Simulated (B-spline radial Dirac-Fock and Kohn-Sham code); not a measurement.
# Fm³⁺: photoemission with 1860 eV photons

System: Fm³⁺ in the configuration 1s2 2s2 2p6 3s2 3p6 3d10 4s2 4p6 4d10 4f14 5s2 5p6 5d10 5f10 6s2 6p6 7p1 (not the ground configuration).

The run's input, task.json:

```json
{"items": [{
  "Z": 100,
  "q": 3,
  "cfg": [[1, 0, 2], [2, 0, 2], [2, 1, 6], [3, 0, 2], [3, 1, 6], [3, 2, 10], [4, 0, 2], [4, 1, 6], [4, 2, 10], [4, 3, 14], [5, 0, 2], [5, 1, 6], [5, 2, 10], [5, 3, 10], [6, 0, 2], [6, 1, 6], [7, 1, 1]],
  "A": 257,
  "rrms": 5.8852,
  "do": ["binding", "quiet", "photo", "scan"],
  "hv": [71.5, 100, 108.0, 119.0, 1486.9, 1860.0, 5414.7, 6000, 10600.0, 12000, 15000, 33900.0, 40000, 52500.0, 52700.0, 59318.2]
}]}
```

Command: `python xray_run.py task.json out`

Method: a relativistic central-field model (Hartree-Slater potential of the initial state, Latter tail, multipole expansion of the photon field, Dirac-Fock thresholds). Computed with a radial B-spline solver. The asymmetry parameter β is from the dipole term alone. Kinetic energies are from the vacuum level. Open shells are spread statistically over j, without multiplet splitting.

```
subshell  electrons  binding (eV)  kinetic (eV)  σ (kb)      β
   4p1/2          2        1808.1         51.94    15.0  -0.59
   4p3/2          4        1433.0         427.0    93.8   0.57
   4d3/2          4        1120.2         739.8     135   0.51
   4d5/2          6        1053.6         806.4     205   0.90
   4f5/2          6         639.9        1220.1     255   0.91
   4f7/2          8         622.0        1238.0     323   0.94
      5s          2         505.4        1354.6    8.28   1.38
   5p1/2          2         421.5        1438.5    7.15   1.25
   5p3/2          4         325.9        1534.1    28.3   1.22
   5d3/2          4         200.8        1659.2    31.2   1.03
   5d5/2          6         186.4        1673.6    45.5   1.31
   5f5/2       4.29         49.97        1810.0    19.7   1.10
   5f7/2       5.71         47.73        1812.3    24.6   1.10
      6s          2         107.0        1753.0    1.96   1.45
   6p1/2          2         78.58        1781.4    1.52   1.37
   6p3/2          4         61.01        1799.0    5.02   1.30
   7p1/2       0.33         23.45        1836.6  0.0384   1.39
   7p3/2       0.67         21.14        1838.9   0.134   1.31
```

Branching ratios of the spin-orbit partners (statistical value in brackets): 4p 6.25 (2.00), 4d 1.52 (1.50), 4f 1.27 (1.33), 5p 3.96 (2.00), 5d 1.46 (1.50), 5f 1.24 (1.33), 6p 3.30 (2.00), 7p 3.49 (2.00).
